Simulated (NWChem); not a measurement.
```
          SMILES   formula       geometry optimised at
-  -------------  --------  --------------------------
A  OC[Si](F)(F)F  CH3F3OSi  B3LYP/6-31G* (spherical d)
B  F[Si](OC)(F)F  CH3F3OSi  B3LYP/6-31G* (spherical d)
C  C[N](C)[AlH2]   C2H8AlN  B3LYP/6-31G* (spherical d)
D  O[Si](F)(F)CF  CH3F3OSi  B3LYP/6-31G* (spherical d)
```

Question: Rank by dipole moment, lowest first, as NWChem gives it at r2SCAN/def2-TZVP. Flexible species stand in one conformer each, which need not be the lowest.

Answer: C (1.10 D), A (1.82 D), D (2.10 D), B (2.41 D)
